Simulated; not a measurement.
`CCCCCCCCCCCCCCB(O)O` with charge -1. The state is a doublet with charge -1. Geometry r2SCAN-D4/def2-SVP, that of the neutral singlet.

```tsv
atom	x (Å)	y (Å)	z (Å)
C1	-3.851	-1.173	-6.836
C2	-3.505	-0.136	-5.774
C3	-2.669	-0.701	-4.628
C4	-2.317	0.340	-3.567
C5	-1.567	-0.207	-2.350
C6	-0.179	-0.768	-2.661
C7	0.570	-1.313	-1.443
C8	0.934	-0.266	-0.391
C9	1.755	-0.833	0.764
C10	2.127	0.205	1.819
C11	2.924	-0.375	2.985
C12	3.413	0.663	3.998
C13	2.314	1.510	4.648
C14	1.240	0.716	5.395
B15	0.133	1.588	6.131
O16	0.091	2.949	6.050
O17	-0.854	1.020	6.888
H18	-4.425	-2.010	-6.404
H19	-2.939	-1.600	-7.288
H20	-4.454	-0.740	-7.650
H21	-4.434	0.302	-5.364
H22	-2.959	0.706	-6.239
H23	-3.219	-1.537	-4.151
H24	-1.748	-1.148	-5.045
H25	-1.717	1.145	-4.033
H26	-3.250	0.823	-3.224
H27	-1.478	0.601	-1.603
H28	-2.177	-0.997	-1.870
H29	-0.270	-1.577	-3.406
H30	0.430	0.021	-3.144
H31	1.499	-1.806	-1.786
H32	-0.034	-2.110	-0.969
H33	1.499	0.555	-0.874
H34	0.018	0.198	0.016
H35	1.190	-1.655	1.245
H36	2.677	-1.299	0.367
H37	1.201	0.680	2.194
H38	2.709	1.019	1.344
H39	2.313	-1.143	3.496
H40	3.801	-0.917	2.586
H41	3.979	0.145	4.794
H42	4.135	1.337	3.501
H43	1.832	2.137	3.872
H44	2.797	2.218	5.348
H45	1.720	0.045	6.136
H46	0.719	0.031	4.697
H47	0.807	3.302	5.509
H48	-0.781	0.059	6.916
```

LC-ωPBE has ω = 0.4 bohr⁻¹. Single mean-field runs in def2-TZVP are fitted with def2-universal-jkfit. At PBE-D4/def2-TZVP, PBE0-D4/def2-TZVP, LC-ωPBE/def2-TZVP the highest occupied level of the charge -1 doublet lies above zero (up to 2.62 eV). By energy differences it is unbound by 1.62 eV (vertical, against the charge 0 singlet, at PBE0-D4/def2-TZVP) and held by the finite basis. At PBE-D4/def2-TZVP the gap within one spin of the charge -1 doublet nearly closes, so an electron or hole may be smeared out by delocalisation error.

(1) Estimate the α-spin orbital energies around the gap (eV) with PBE-D4/def2-TZVP, PBE0-D4/def2-TZVP, LC-ωPBE/def2-TZVP.

Results:

(1) 
```csv
orbital,PBE-D4/def2-TZVP,PBE0-D4/def2-TZVP,LC-ωPBE/def2-TZVP
HOMO−5,-4.67,-5.92,-8.33
HOMO−4,-4.61,-5.77,-8.05
HOMO−3,-4.43,-5.65,-7.98
HOMO−2,-4.06,-5.43,-7.65
HOMO−1,-3.71,-4.91,-7.03
HOMO,2.52,2.62,1.89
LUMO,2.53,2.96,4.71
LUMO+1,2.86,3.55,5.36
LUMO+2,2.99,3.64,5.47
LUMO+3,3.04,3.81,5.58
LUMO+4,3.16,3.92,5.89
LUMO+5,3.21,3.98,6.10
β HOMO,-3.69,-4.88,-7.00
β LUMO,2.63,3.18,4.71
```

Wall times with 48 atoms in the input: PBE-D4/def2-TZVP single point, 7 s; LC-wPBE/def2-TZVP single point, 9 s; PBE0-D4/def2-TZVP single point, 9 s. They ran on one NVIDIA H100 GPU, with 2 threads of AMD EPYC 7R13. Launch command: `dft run in.yaml --threads 2 --pin off --events-out ev --progress --plain --max-ram 32768MiB --backend cuda --devices 0, --max-vram 18GiB`. Each time covers all that its run computed. The hosts and some GPUs were shared, so the times are rough. The program was a development build.
